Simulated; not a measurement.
# Worked example: the barrier

An elementary step of CH7AlO4, singlet (AlH₃O₃ ([OH][Al]([OH])[OH]) + CH₄O ([CH3][OH]) → CH₅AlO₃ ([CH3][O][Al]([OH])[OH]) + H₂O (still joined by a long Al–O bond); bonds formed: O2–H5; dative contacts that become bonds: Al1–O6; bonds broken: H5–O6; bonds weakened to dative contacts: Al1–O2). “Start” is the structure reached by relaxing down from the saddle towards the reactants; PBE0-D4/def2-TZVP structures. The saddle:

```xyz
13
angstrom
Al -0.3973 -0.6917 0.6288
O 1.3900 -1.2115 0.5392
O -1.2681 -1.4155 -0.6452
O -1.1167 -0.6356 2.1645
H 1.3387 -0.1014 0.0709
O 0.4932 0.8074 0.0500
C 0.2432 1.6270 -1.0692
H 1.6306 -1.9113 -0.0705
H -2.1343 -1.7925 -0.5081
H -0.7011 -0.2424 2.9280
H -0.6237 2.2619 -0.8703
H 1.1068 2.2712 -1.2507
H 0.0387 1.0344 -1.9670
```

Basis: def2-TZVPP and def2-QZVPP; cores frozen in the correlated methods.

Energies in eV:

| quantity | saddle | start |
| --- | --- | --- |
| Hartree–Fock, triple zeta (X = 3) | -15881.97302 | -15882.84594 |
| Hartree–Fock, quadruple zeta (X = 4) | -15882.64093 | -15883.52283 |
| MP2 correlation, X = 3 | -33.97683 | -33.60507 |
| MP2 correlation, X = 4 | -36.64930 | -36.28733 |
| CCSD(T) correlation, X = 3 | -35.77352 | -35.45156 |

**Question.** Work out the barrier at the basis limit: extrapolate Hartree–Fock as E(X) = E∞ + A exp(−7.88 √X) and the MP2 correlation as E(X) = E∞ + B X^−2.97 (the exponents that Neese and Valeev fitted for def2-TZVPP and QZVPP), then add CCSD(T) − MP2 in triple zeta.

**Answer.** Each step is linear, so take the differences first (saddle − start): Hartree–Fock 0.87292 (X = 3) and 0.88190 (X = 4); MP2 correlation -0.37176 and -0.36197; CCSD(T) correlation -0.32196.
Two points give E∞ = E(4) + w [E(4) − E(3)], with w = 1/(exp(7.88 (2 − √3)) − 1) = 0.1377 for Hartree–Fock and w = 1/((4/3)^2.97 − 1) = 0.7407 for the correlation.
Hartree–Fock: 0.88190 + 0.1377 × 0.00898 = 0.8831 eV.
MP2 correlation: -0.36197 + 0.7407 × 0.00979 = -0.3547 eV.
CCSD(T) − MP2: -0.32196 − (-0.37176) = 0.0498 eV.
Sum: 0.8831 + (-0.3547) + 0.0498 = 0.5782 eV, or 13.33 kcal/mol. Plain CCSD(T) in triple zeta gives 0.5510 eV, so the larger basis shifts the result by 0.0272 eV.

No T1 diagnostic of these runs exceeds 0.012.

Labels in which every atom is bracketed show which atoms are joined, not bond orders.

For scale, one of the runs: CCSD(T)/def2-TZVPP, 295 basis functions, launched by `dft run in.yaml --threads 8 --pin off --events-out ev --progress --plain --max-ram 19148MiB`. The run took 3.6 min on 8 CPU threads of an Arm Neoverse V2 (shared host), with 10 GiB of host memory at its peak.
